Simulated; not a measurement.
**Match the barriers**

Saddle point of CH4BFOS, closed shell (CH₄BFOS ([CH3][O][B]([F])[SH]) → CH₂BFO ([F][B]1[CH2][O]1) + H₂S; bonds formed: B1–C4, S2–H5; bonds broken: B1–S2, C4–H5), PBE0-D4/def2-TZVP structure:

```
9
angstrom
B -0.1279 -0.3638 0.7017
S 0.7412 1.4897 1.0790
O -1.2995 -0.3496 -0.0166
C -0.1630 -0.6228 -0.8776
H 0.9165 0.4560 -0.0408
F 0.2529 -1.1816 1.6916
H -0.1764 2.1406 0.3453
H -0.0603 0.0940 -1.6917
H -0.0836 -1.6626 -1.1910
```

Program: an electronic-structure code. Basis: def2-TZVPP, with def2-QZVPP for the basis limit. Cores are frozen in the correlated methods. Extrapolation: Hartree–Fock as exp(−7.88 √X), correlation as X^−2.97. Four methods, as single points on the PBE0-D4 structures, gave these electronic barriers from the start structure: 279.7, 301.8, 321.2, 422.3 kJ/mol.

The methods were, in alphabetical order, HF, MP2, PBE-D4, r2SCAN-D4. Which gave which? (A judgement: the text doesn't fix the answer.)

The calculation gives: PBE-D4 279.7; r2SCAN-D4 301.8; MP2 321.2; HF 422.3 kJ/mol. For comparison, CCSD(T) at an estimated basis limit (MP2 extrapolated from triple and quadruple zeta, plus CCSD(T) − MP2 in triple zeta) gives 332.0 kJ/mol.

The T1 diagnostic stays at or below 0.014.

Labels in which every atom is bracketed show which atoms are joined, not bond orders.

For scale, one of the runs: CCSD(T)/def2-TZVPP, 222 basis functions (an equivalent command: `dft run in.yaml --threads 4`). The run took 90 s on 4 CPU threads (shared host), with 3.6 GiB of host memory at its peak.
